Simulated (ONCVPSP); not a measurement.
## Ce (Z = 58): ONCV pseudisation with PBE, scalar-relativistic reference atom.

ONCVPSP 4.0.1 was run on this input:

```
# ATOM AND REFERENCE CONFIGURATION
# atsym  z   nc   nv     iexc    psfile
  Ce 58.00    9    5        4      upf
#
#   n    l    f
    1    0    2.00
    2    0    2.00
    2    1    6.00
    3    0    2.00
    3    1    6.00
    3    2   10.00
    4    0    2.00
    4    1    6.00
    4    2   10.00
    4    3    1.00
    5    0    2.00
    5    1    6.00
    5    2    2.00
    6    0    1.00
#
# PSEUDOPOTENTIAL AND OPTIMIZATION
# lmax
    3
#
#   l,   rc,      ep,       ncon, nbas, qcut
    0    2.70    0.00    4    7    3.60
    1    2.70    0.00    4    8    5.10
    2    4.00    0.00    4    8    4.50
    3    1.65    0.00    4    9    8.80
#
# LOCAL POTENTIAL
# lloc, lpopt,  rc(5),   dvloc0
    3    5    1.65    0.00
#
# VANDERBILT-KLEINMAN-BYLANDER PROJECTORs
# l, nproj, debl
    0    2    0.90
    1    2    1.20
    2    2    2.40
    3    0    2.80
#
# MODEL CORE CHARGE
# icmod, fcfact, rcfact
    0    0.00    0.00
#
# LOG DERIVATIVE ANALYSIS
# epsh1, epsh2, depsh
   -3.00    5.00    0.02
#
# OUTPUT GRID
# rlmax, drl
    6.00    0.01
#
# TEST CONFIGURATIONS
# ncnf
    4
# nvcnf
#   n    l    f
    5
    4    3    1.00
    5    0    2.00
    5    1    6.00
    5    2    1.00
    6    0    2.00
#
    5
    4    3    1.00
    5    0    2.00
    5    1    6.00
    5    2    1.00
    6    0    1.00
#
    5
    4    3    1.00
    5    0    2.00
    5    1    6.00
    5    2    1.00
    6    0    0.00
#
    5
    4    3    2.00
    5    0    2.00
    5    1    6.00
    5    2    0.00
    6    0    1.00
#
```

Command:

```bash
oncvpsp.x < Ce.dat > Ce.out
```

Resulting log (shortened: citation, most of the input echo, consistency checks and plot data are left out):

```
ONCVPSP  (Optimized Norm-Conservinng Vanderbilt PSeudopotential)
scalar-relativistic version 4.0.1

#   n    l    f        energy (Ha)
    1    0    2.00    -1.4798832E+03
    2    0    2.00    -2.3689837E+02
    2    1    6.00    -2.1215144E+02
    3    0    2.00    -5.0965642E+01
    3    1    6.00    -4.3096358E+01
    3    2   10.00    -3.1921716E+01
    4    0    2.00    -1.0265249E+01
    4    1    6.00    -7.6966385E+00
    4    2   10.00    -4.0002012E+00
    4    3    1.00    -1.3914064E-01
    5    0    2.00    -1.4330524E+00
    5    1    6.00    -7.9932154E-01
    5    2    2.00    -7.7580124E-02
    6    0    1.00    -1.1742204E-01

Reference configufation results
  iterations    26
  all-electron total energy (Ha)   -8.86042360D+03

Begin loop to  construct optimized pseudo wave functions
and semi-local pseudopoentials for all angular momenta

Calculating optimized projector #   1

 for l=   0

    Fraction of norm inside rc  0.976836
    Optimizing pswf for qcut=   3.60 a_B^-1,  ecut=   6.49 Ha
    Residual kinetic energy error=  7.97D-05 Ha

    Energy error per electron        Cutoff
         Ha          eV             Ha
         0.01000     0.27211        2.12
         0.00100     0.02721        3.13
         0.00010     0.00272        6.54
         0.00001     0.00027       16.22

Calculating optimized projector #   2

 for l=   0

    Fraction of norm inside rc  0.092859
    Optimizing pswf for qcut=   3.60 a_B^-1,  ecut=   6.49 Ha
    Residual kinetic energy error=  1.69D-04 Ha

    Energy error per electron        Cutoff
         Ha          eV             Ha
         0.01000     0.27211        1.71
         0.00100     0.02721        4.26
         0.00010     0.00272        7.63
         0.00001     0.00027       20.77

   Wellstate for l =  1  n =  7
     eigenvalue =   0.4007
     asymptotic potential =   0.9007
     half-point radius =  8.1478

Calculating optimized projector #   1

 for l=   1

    Fraction of norm inside rc  0.921800
    Optimizing pswf for qcut=   5.10 a_B^-1,  ecut=  13.01 Ha
    Residual kinetic energy error=  2.04D-07 Ha

    Energy error per electron        Cutoff
         Ha          eV             Ha
         0.01000     0.27211        3.90
         0.00100     0.02721        5.09
         0.00010     0.00272        6.74
         0.00001     0.00027       10.26

Calculating optimized projector #   2

 for l=   1

    Fraction of norm inside rc  0.085597
    Optimizing pswf for qcut=   5.10 a_B^-1,  ecut=  13.01 Ha
    Residual kinetic energy error=  1.23D-06 Ha

    Energy error per electron        Cutoff
         Ha          eV             Ha
         0.01000     0.27211        3.37
         0.00100     0.02721        4.77
         0.00010     0.00272        8.45
         0.00001     0.00027       11.12

   Wellstate for l =  2  n =  9
     eigenvalue =   2.3224
     asymptotic potential =   2.8224
     half-point radius =  6.8008

Calculating optimized projector #   1

 for l=   2

    Fraction of norm inside rc  0.766113
    Optimizing pswf for qcut=   4.50 a_B^-1,  ecut=  10.13 Ha
    Residual kinetic energy error=  1.63D-09 Ha

    Energy error per electron        Cutoff
         Ha          eV             Ha
         0.01000     0.27211        3.85
         0.00100     0.02721        5.29
         0.00010     0.00272        6.51
         0.00001     0.00027        7.52

Calculating optimized projector #   2

 for l=   2

    Fraction of norm inside rc  0.225360
    Optimizing pswf for qcut=   4.50 a_B^-1,  ecut=  10.13 Ha
    Residual kinetic energy error=  1.41D-07 Ha

    Energy error per electron        Cutoff
         Ha          eV             Ha
         0.01000     0.27211        6.12
         0.00100     0.02721        7.41
         0.00010     0.00272        8.34
         0.00001     0.00027        8.95

Calculating optimized projector #   1

 for l=   3

    Fraction of norm inside rc  0.839464
    Optimizing pswf for qcut=   8.81 a_B^-1,  ecut=  38.83 Ha
    Residual kinetic energy error=  7.22D-04 Ha

    Energy error per electron        Cutoff
         Ha          eV             Ha
         0.01000     0.27211       33.17
         0.00100     0.02721       38.50
         0.00010     0.00272      115.37
         0.00001     0.00027      155.81

Construct Vanderbilt / Kleinmman-Bylander projectors

B matrix Hermiticity error, ll=   0
   1   2    8.3961E-05

  Orthonormal projector coefficients  1.3120E+01  3.1813E+00

B matrix Hermiticity error, ll=   1
   1   2   -7.1508E-05

  Orthonormal projector coefficients  1.6872E+01  1.0215E+01

B matrix Hermiticity error, ll=   2
   1   2   -7.7423E-05

  Orthonormal projector coefficients  1.0028E+01 -1.5201E+00

Pseudoatom total energy  -38.987648

Diagnostic tests using Vanderbilt-Kleinman-Bylander pseudopotentials
  1 or more projectors used as specified by nproj input data

   l    rcore       rmatch      e in        delta e   norm test  slope test

   0   2.7093756   2.7916381  -1.4330524   0.0000009   1.0001200   1.0001113
   0   2.7093756   2.7916381  -0.1174220   0.0000005   1.0000138   1.0000105

   1   2.7093756   2.7916381  -0.7993215  -0.0000003   1.0000402   1.0000409
   1   2.7093756   2.7916381   0.4006785  -0.0000033   1.0004846   1.0004846

   2   4.0210173   4.1431041  -0.0775801  -0.0000001   1.0000098   1.0000112
   2   4.0210173   4.1431041   2.3224199   0.0000229   1.0000241   1.0000241

   3   1.6589557   1.7093252  -0.1391406   0.0000011   1.0000023   0.9999966

 Testing for bound ghosts
   n   l    E NL Schr. Eq   E Basis Diag.   E Cutoff

       0                       -4.595401     26.05  WARNING - GHOST(-)
   1   0       -1.433052       -1.428441     26.05
   2   0       -0.117422       -0.104916     26.05

   2   1       -0.799322       -0.796688     41.46

   3   2       -0.077580       -0.075256     21.32

 Testing for highly-localized positive-energy ghosts
       l    <radius>/rc     E Basis Diag.   E Cutoff

       1        0.219291        0.655276     41.46  WARNING - GHOST(+)

       1        0.717278       34.369081     41.46  WARNING - GHOST(+)

       2        0.541456        4.899424     21.32  WARNING - GHOST(+)

Test configuration 0

   n   l     f        eae           eps        diff
   1   0  2.0000-1479.88320093
   2   0  2.0000 -236.89836722
   2   1  6.0000 -212.15144423
   3   0  2.0000  -50.96564246
   3   1  6.0000  -43.09635790
   3   2 10.0000  -31.92171615
   4   0  2.0000  -10.26524922
   4   1  6.0000   -7.69663852
   4   2 10.0000   -4.00020119
   4   3  1.0000   -0.13914064   -0.13913952    1.12D-06
   5   0  2.0000   -1.43305243   -1.43305153    8.99D-07
   5   1  6.0000   -0.79932154   -0.79932181   -2.70D-07
   5   2  2.0000   -0.07758012   -0.07758023   -1.04D-07
   6   0  1.0000   -0.11742204   -0.11742152    5.21D-07

    Total energies and differences
      AE_ref= -8.86042360D+03  AE_tst= -8.86042360D+03  dif=  0.00D+00
      PS_ref= -3.89876481D+01  PS_tst= -3.89876481D+01  dif= -3.55D-13
      PSP excitation error=  3.55D-13

Test configuration 1

   n   l     f        eae           eps        diff
   1   0  2.0000-1479.94110866
   2   0  2.0000 -236.95921040
   2   1  6.0000 -212.21215917
   3   0  2.0000  -51.02550606
   3   1  6.0000  -43.15622483
   3   2 10.0000  -31.98186178
   4   0  2.0000  -10.32482030
   4   1  6.0000   -7.75631720
   4   2 10.0000   -4.06023881
   4   3  1.0000   -0.19776557   -0.19466235    3.10D-03
   5   0  2.0000   -1.49165757   -1.48880267    2.85D-03
   5   1  6.0000   -0.85351103   -0.85254792    9.63D-04
   5   2  1.0000   -0.11241853   -0.11233135    8.72D-05
   6   0  2.0000   -0.13761889   -0.13753862    8.03D-05

    Total energies and differences
      AE_ref= -8.86042360D+03  AE_tst= -8.86045642D+03  dif= -3.28D-02
      PS_ref= -3.89876481D+01  PS_tst= -3.90205342D+01  dif= -3.29D-02
      PSP excitation error=  6.34D-05

Test configuration 2

   n   l     f        eae           eps        diff
   1   0  2.0000-1480.16007880
   2   0  2.0000 -237.17727305
   2   1  6.0000 -212.43027002
   3   0  2.0000  -51.24341272
   3   1  6.0000  -43.37413539
   3   2 10.0000  -32.19975493
   4   0  2.0000  -10.54259113
   4   1  6.0000   -7.97405561
   4   2 10.0000   -4.27786647
   4   3  1.0000   -0.41470364   -0.41256424    2.14D-03
   5   0  2.0000   -1.70862914   -1.70648531    2.14D-03
   5   1  6.0000   -1.06993806   -1.06909182    8.46D-04
   5   2  1.0000   -0.31469321   -0.31433699    3.56D-04
   6   0  1.0000   -0.31201117   -0.31188238    1.29D-04

    Total energies and differences
      AE_ref= -8.86042360D+03  AE_tst= -8.86023334D+03  dif=  1.90D-01
      PS_ref= -3.89876481D+01  PS_tst= -3.87975191D+01  dif=  1.90D-01
      PSP excitation error=  1.33D-04

Test configuration 3

   n   l     f        eae           eps        diff
   1   0  2.0000-1480.41747061
   2   0  2.0000 -237.43339831
   2   1  6.0000 -212.68646148
   3   0  2.0000  -51.49912321
   3   1  6.0000  -43.62985240
   3   2 10.0000  -32.45548012
   4   0  2.0000  -10.79787533
   4   1  6.0000   -8.22927087
   4   2 10.0000   -4.53288251
   4   3  1.0000   -0.66805954   -0.66747389    5.86D-04
   5   0  2.0000   -1.96141576   -1.96044934    9.66D-04
   5   1  6.0000   -1.32058656   -1.32005126    5.35D-04
   5   2  1.0000   -0.54588356   -0.54507591    8.08D-04

    Total energies and differences
      AE_ref= -8.86042360D+03  AE_tst= -8.85982612D+03  dif=  5.97D-01
      PS_ref= -3.89876481D+01  PS_tst= -3.83903187D+01  dif=  5.97D-01
      PSP excitation error=  1.49D-04

Test configuration 4

   n   l     f        eae           eps        diff
   1   0  2.0000-1479.93566836
   2   0  2.0000 -236.93186767
   2   1  6.0000 -212.18843560
   3   0  2.0000  -50.96148584
   3   1  6.0000  -43.09299468
   3   2 10.0000  -31.92212558
   4   0  2.0000  -10.28027604
   4   1  6.0000   -7.71861949
   4   2 10.0000   -4.03562321
   4   3  2.0000   -0.23012122   -0.24947183   -1.94D-02
   5   0  2.0000   -1.58996751   -1.56561812    2.43D-02
   5   1  6.0000   -0.97479499   -0.96689289    7.90D-03
   6   0  1.0000   -0.29232671   -0.29024775    2.08D-03

    Total energies and differences
      AE_ref= -8.86042360D+03  AE_tst= -8.86026075D+03  dif=  1.63D-01
      PS_ref= -3.89876481D+01  PS_tst= -3.88349343D+01  dif=  1.53D-01
      PSP excitation error=  1.01D-02
```

Note: ghosts flagged at negative energy: s at -125.0 eV; GHOST(+) flagged for p at 17.8 eV, d at 133.3 eV. A true bound ghost makes a file unfit for plane-wave use.

The run took about 4.4 s on one core of a shared server CPU.
